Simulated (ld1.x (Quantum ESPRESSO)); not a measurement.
Scattering properties, PAW potential for Ho (Z = 67)

Ho, PAW, made with ld1.x (Quantum ESPRESSO) 7.5 (PW91, fully relativistic). Core [Kr] 4d10, reference 4f11 5s2 5p6 5d0 6s2 6p0. Waves: 5s (bound): rcut 2.25, rcutus 2.60 bohr; 6s (bound): rcut 2.25, rcutus 2.60 bohr; 5p (bound): rcut 2.20, rcutus 2.90 bohr; 6p (bound, empty): rcut 2.20, rcutus 2.90 bohr; 5d (bound, empty): rcut 2.85, rcutus 3.40 bohr; 5d channel at 0.25 Ry: rcut 2.85, rcutus 3.40 bohr; 4f (bound): rcut 1.00, rcutus 1.25 bohr; 4f channel at 0.1 Ry: rcut 1.00, rcutus 1.25 bohr. Local part: all-electron potential smoothed inside 1.00 bohr (lloc = -1). Core correction: Bessel-smoothed model core inside 0.65 bohr. Augmentation charge: BESSEL, radius 1.05 bohr.

Open shells are filled in proportion to 2j + 1 (rel_dist='average').

The phase is arctan(r·u′/u) with u = r·R(r), unwrapped; energies in Ry, scanned from -6 to 5 Ry. A pole is an energy at which the radial function vanishes at the test radius. The pseudo phase is shifted by a multiple of π to meet the all-electron one at the reference energy, and phase errors are pseudo minus all-electron; the curves can meet again beyond the range given. Levels narrower than the energy grid can be missing from the lists of poles.

```
channel  radius (bohr)  reference energy (Ry)  poles, all-electron  poles, pseudo  unbroken range about the reference energy with phases within 0.05 rad  phase error 1 Ry above the reference energy (rad)
      s           3.72                  -0.28          -3.69, 0.71    -3.69, 0.78                                                              below 1.6                                             +0.013
   p1/2           3.72                  -0.10          -2.15, 1.42    -2.15, 3.59                                                              below 0.0                                             +0.572
   p3/2           3.72                  -0.08          -1.77, 1.64    -1.77, 3.54                                                              below 0.1                                             +0.384
   d3/2           3.72                  -0.09           0.24, 3.18     0.24, 3.33                                                              below 4.3                                             +0.001
   d5/2           3.72                  -0.07           0.28, 3.25     0.28, 3.36                                                            -3.2 to 4.5                                             +0.001
   f5/2           3.72                  -0.28          -0.26, 2.21    -0.26, 2.21                                                              below 3.5                                             -0.000
   f7/2           3.72                  -0.20          -0.19, 2.23    -0.19, 2.23                                                        the whole range                                             +0.000
```

The ghost test of this file was not conclusive.

Phases in the p1/2 channel:

```
E (Ry)  all-electron  pseudo
 -6.00         1.457   1.458
 -5.48         1.452   1.452
 -4.96         1.445   1.445
 -4.44         1.437   1.438
 -3.92         1.427   1.428
 -3.40         1.415   1.416
 -2.88         1.397   1.400
 -2.36         1.359   1.363
 -1.84        -1.772  -1.765
 -1.32        -1.827  -1.812
 -0.80        -1.922  -1.889
 -0.28        -2.208  -2.174
  0.24        -3.780  -3.138
  0.76        -4.521  -3.825
  1.28        -4.686  -4.328
  1.80        -4.775  -4.519
  2.32        -4.864  -4.609
  2.84        -5.027  -4.662
  3.36        -5.856  -4.699
  3.88        -7.438  -4.728
  4.40        -7.684  -4.755
  4.92        -7.769  -4.782
```

Run time: the calculation behind this took 4.2 s (wall time) on one thread (processor not recorded).
